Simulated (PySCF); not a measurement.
Cartesian coordinates in Å; atom numbers follow the order of the lines, from 1:
```xyz
17

Mo   -0.0018    0.0008    0.0049
N    -0.0278   -0.0050    2.2955
H    -0.4852    0.8223    2.6751
H     0.9073   -0.0314    2.6982
H    -0.5285   -0.8096    2.6691
N     0.0244    0.0028   -2.2860
H     0.5278    0.8054   -2.6604
H    -0.9098    0.0313   -2.6908
H     0.4799   -0.8264   -2.6635
C     2.0185   -0.0111    0.0015
O     3.1735   -0.0178    0.0017
C    -2.0219    0.0145   -0.0142
O    -3.1766    0.0221   -0.0446
C     0.0104    2.0207    0.0158
O     0.0168    3.1755    0.0277
C    -0.0146   -2.0198    0.0106
O    -0.0209   -3.1748    0.0196
```

Geometry: PBE0-D3(BJ)/def2-SVP; GIAO shifts from PySCF, gas phase, scalar relativity only through the core potential, averaged over equivalent atoms.

At B3LYP/pcSseg-1 (def2-TZVP on Mo) (240 basis functions, 2.3 min wall time on 1 thread of an Intel Xeon, shared host):
```
            atoms  δ (ppm)
            N2/N6    -15.7
H3/H4/H5/H7/H8/H9     0.69
  C10/C12/C14/C16    219.4
  O11/O13/O15/O17    416.0
```

Shifts are taken against calculated references (same method and geometry level): 15N (263.54 ppm) vs NH3; 1H (31.38 ppm) and 13C (179.24 ppm) vs TMS; H2O for 17O (334.04 ppm).

Question: Estimate the result of repeating the calculation with PBE0/pcSseg-1 (def2-TZVP on Mo).

Answer: 
| atoms | δ at PBE0/pcSseg-1 (def2-TZVP on Mo) | change |
| --- | --- | --- |
| N2/N6 | -20.5 | -4.8 |
| H3/H4/H5/H7/H8/H9 | 0.60 | -0.09 |
| C10/C12/C14/C16 | 220.3 | +0.9 |
| O11/O13/O15/O17 | 416.0 | +0.0 |

Chemical shifts δ = σref − σ; NH3 for 15N (σ = 265.67 ppm); TMS for 1H (σ = 31.27 ppm) and 13C (σ = 184.41 ppm); 17O (σ = 334.56 ppm) against H2O, all at this level.

The largest change is at N2/N6 (nitrogen bonded to Mo, 3 H). Cost: 240 basis functions, 3.2 min wall time on 1 thread of an Intel Xeon, shared host.

Mo is described by an effective core potential, so it has no shielding of its own here; spin–orbit effects on the atoms bonded to it, which can be large, are absent, and the values of these neighbours are rough. Unscaled 17O shifts of doubly bonded oxygen tend to come out too high, by tens of ppm or more. Experimental scales use liquid or dissolved standards, which lie at an offset from isolated NH3 (liquid NH3: subtract about 20 ppm) and H2O (liquid H2O: subtract about 36 ppm).
